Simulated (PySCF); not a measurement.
CH3, charge +1, singlet, geometry from GFN2-xTB (a state made from the parent by changing its charge); DF-TPSS/6-311++G** in PySCF.

Input for PySCF:
```python
from pyscf import gto, scf, dft
import numpy

mol = gto.M(
    atom='''
C     0.00000000    0.00000000    0.00000000
H    -0.02919909    1.10223453   -0.00753304
H     0.96917603   -0.52580274    0.00772045
H    -0.93997694   -0.57643180   -0.00018741
''',
    basis='unc-6-311++g**',
    charge=1,
    verbose=4,
)
print('smallest overlap eigenvalue', numpy.linalg.eigvalsh(mol.intor('int1e_ovlp'))[0])

mf = dft.RKS(mol)
mf.xc = 'tpss'
mf = mf.density_fit(auxbasis='def2-universal-jkfit')
mf.kernel()
```

The log (banner, timings and long lists left out):

```
PySCF version 2.14.0

[INPUT] verbose = 4
[INPUT] num. atoms = 4
[INPUT] num. electrons = 8
[INPUT] charge = 1
[INPUT] spin (= nelec alpha-beta = 2S) = 0
[INPUT] symmetry False subgroup None
[INPUT] Mole.unit = angstrom
[INPUT] Symbol           X                Y                Z      unit          X                Y                Z       unit  Magmom
[INPUT]  1 C      0.000000000000   0.000000000000   0.000000000000 AA    0.000000000000   0.000000000000   0.000000000000 Bohr   0.0
[INPUT]  2 H     -0.029199090000   1.102234530000  -0.007533040000 AA   -0.055178283187   2.082921386739  -0.014235382485 Bohr   0.0
[INPUT]  3 H      0.969176030000  -0.525802740000   0.007720450000 AA    1.831477263193  -0.993623174146   0.014589536058 Bohr   0.0
[INPUT]  4 H     -0.939976940000  -0.576431800000  -0.000187410000 AA   -1.776298980007  -1.089298231490  -0.000354153573 Bohr   0.0

nuclear repulsion = 9.46971430626837
number of shells = 40
number of NR pGTOs = 62
number of NR cGTOs = 62
basis = unc-6-311++g**
ecp = {}
smallest overlap eigenvalue 0.00020541589584827867

******** <class 'pyscf.df.df_jk.DFRKS'> ********
method = DFRKS
initial guess = minao
damping factor = 0
level_shift factor = 0
DIIS = <class 'pyscf.scf.diis.CDIIS'>
diis_start_cycle = 1
diis_space = 8
diis_damp = 0
SCF conv_tol = 1e-09
SCF conv_tol_grad = None
SCF max_cycles = 50
direct_scf = False
XC library pyscf.dft.libxc version 7.1.2
    S. Lehtola, C. Steigemann, M. J. T. Oliveira, and M. A. L. Marques,  SoftwareX 7, 1–5 (2018)
XC functionals = tpss
    J. Tao, J. P. Perdew, V. N. Staroverov, and G. E. Scuseria,  Phys. Rev. Lett. 91, 146401 (2003)
    J. P. Perdew, J. Tao, V. N. Staroverov, and G. E. Scuseria,  J. Chem. Phys. 120, 6898 (2004)
    J. Tao, J. P. Perdew, V. N. Staroverov, and G. E. Scuseria,  Phys. Rev. Lett. 91, 146401 (2003)
    J. P. Perdew, J. Tao, V. N. Staroverov, and G. E. Scuseria,  J. Chem. Phys. 120, 6898 (2004)
radial grids:
    Treutler-Ahlrichs [JCP 102, 346 (1995); DOI:10.1063/1.469408] (M4) radial grids

becke partition: Becke, JCP 88, 2547 (1988); DOI:10.1063/1.454033
pruning grids: <function nwchem_prune>
grids dens level: 3
symmetrized grids: False
atomic radii adjust function: <function treutler_atomic_radii_adjust>
small_rho_cutoff = 0
Set gradient conv threshold to 3.16228e-05
Initial guess from minao.
tot grids = 43544
init E= -39.6527932902347
  HOMO = -0.434356229053626  LUMO = -0.21235718732261  gap/eV = 6.04090
cycle= 1 E= -39.4810121430664  delta_E= 0.172  |g|= 0.243  |ddm|= 1.32
  HOMO = -0.793027728559347  LUMO = -0.577062371163112  gap/eV = 5.87672
cycle= 2 E= -39.4860293646605  delta_E= -0.00502  |g|= 0.22  |ddm|= 0.285
  HOMO = -0.744055016855665  LUMO = -0.517745574688725  gap/eV = 6.15819
cycle= 3 E= -39.4982863691894  delta_E= -0.0123  |g|= 0.00702  |ddm|= 0.129
  HOMO = -0.739637308201388  LUMO = -0.514588767886027  gap/eV = 6.12388
cycle= 4 E= -39.4982918040209  delta_E= -5.43e-06  |g|= 0.00143  |ddm|= 0.00506
  HOMO = -0.740273634717557  LUMO = -0.515165633382152  gap/eV = 6.12550
cycle= 5 E= -39.498292384696  delta_E= -5.81e-07  |g|= 4.1e-05  |ddm|= 0.000925
  HOMO = -0.740274762722074  LUMO = -0.515164605112329  gap/eV = 6.12556
cycle= 6 E= -39.4982923847942  delta_E= -9.82e-11  |g|= 2.1e-06  |ddm|= 1.31e-05
  HOMO = -0.740274563561619  LUMO = -0.515164639145338  gap/eV = 6.12555
Extra cycle  E= -39.4982923847946  delta_E= -3.84e-13  |g|= 6.76e-07  |ddm|= 1.56e-06
converged SCF energy = -39.4982923847946
```
